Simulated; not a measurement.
The numbers below are computed, except where a source is named.
Question: The uranium ion U13+, configuration [Xe] 4f14 5d10 6s1. Code: a radial shooting solver on a logarithmic mesh with Libxc functionals. Model: scalar-relativistic Kohn-Sham, exchange-only LDA, spin-polarised, spherical densities, point nucleus; open shells are filled with parallel spins first (spin-orbit coupling, left out, can overturn this in heavy ions). Some entries of the table are withheld. Estimate them.

orbital  occ.  eigenvalue (eV)  <r^2> (bohr^2)  r(max) (bohr)
1s up       1        -116230.0       0.0002615       0.008119
1s down     1        -116229.9       0.0002615       0.008119
2s up       1        -21899.69        0.003909        0.04829
2s down     1        -21899.63        0.003909        0.04829
2p up       3        -18223.36        0.003498        0.04128
2p down     3        -18223.30        0.003498        0.04128
3s up       1        -5682.075         0.02504         0.1367
3s down     1        -5682.012         0.02504         0.1367
3p up       3        -4662.203         0.02687         0.1395
3p down     3        -4662.140         0.02687         0.1395
3d up       5        -3779.302         0.02237         0.1140
3d down     5        -3779.243         0.02237         0.1140
4s up       1        -1598.069          0.1156         0.3043
4s down     1        -1597.975          0.1156         0.3043
4p up       3        -1264.795          0.1350         0.3254
4p down     3        -1264.691          0.1350         0.3254
4d up       5        -930.3868          0.1472         0.3284
4d down     5        -930.2737          0.1472         0.3284
4f up       7        -575.9338          0.1463         0.2848
4f down     7        -575.8199          0.1463         0.2848
5s up       1        -508.9812          0.4886         0.6304
5s down     1        -508.7309          0.4881         0.6304
5p up       3        -404.0644          0.6139         0.6993
5p down     3        -403.7054          0.6122         0.6992
5d up       5        -292.7269          0.8132         0.7850
5d down     5        -292.0890          0.8078         0.7840
6s up       1        -222.9246           1.834          1.256
6s down     0        -220.8191           1.824          1.251
6p up       0              (1)           2.311          1.415
6p down     0              (2)           2.307          1.411
7s up       0              (3)           5.151          2.210
7s down     0              (4)           5.222          2.218

Answer: 
(1) 6p up eigenvalue (eV): -187.8961
(2) 6p down eigenvalue (eV): -185.5622
(3) 7s up eigenvalue (eV): -126.5078
(4) 7s down eigenvalue (eV): -124.9683

The calculation behind this needed 0.5 s on one thread (processor not recorded).
